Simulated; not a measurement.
Values are calculated unless marked as measured or tabulated.
Question: The table gives one normalised radial function P(r) = r R(r) of U49+ in [Kr] 4d7 (r in bohr). Code: a radial shooting solver on a logarithmic mesh with Libxc functionals. Model: non-relativistic Kohn-Sham, TPSS, spin-polarised, spherical densities, point nucleus; open shells are filled with parallel spins first (spin-orbit coupling, left out, can overturn this in heavy ions); meta-GGA in the generalised Kohn-Sham scheme; relativity is left out, which matters for an element this heavy.

r,P
0.001267,0.0001
0.001816,0.0003
0.002603,0.0007
0.003731,0.0021
0.005348,0.0059
0.007665,0.0161
0.01099,0.0429
0.01575,0.1096
0.02257,0.2642
0.03209,0.5767
0.046,1.1443
0.06593,1.9393
0.0945,2.6516
0.1355,2.7016
0.1942,1.8365
0.2783,0.7158
0.3989,0.1293
0.5717,0.0078
0.8195,0.0001

Which n and l does it have? It may be an empty orbital.

Answer: n = 3, l = 2: the number of nodes gives n - l - 1 = 0, the rise at small r (about r^(l+1)) gives l, and the extent must fit the shell. The curve is that of 3d down; the table hardly tells the two spins apart. 3d down: eigenvalue -5931.7 eV, 0 radial nodes, <r> = 0.139 bohr, 90 % of the charge inside 0.213 bohr.

Cost: the calculation behind this took 0.13 s of wall time on one thread (processor not recorded).
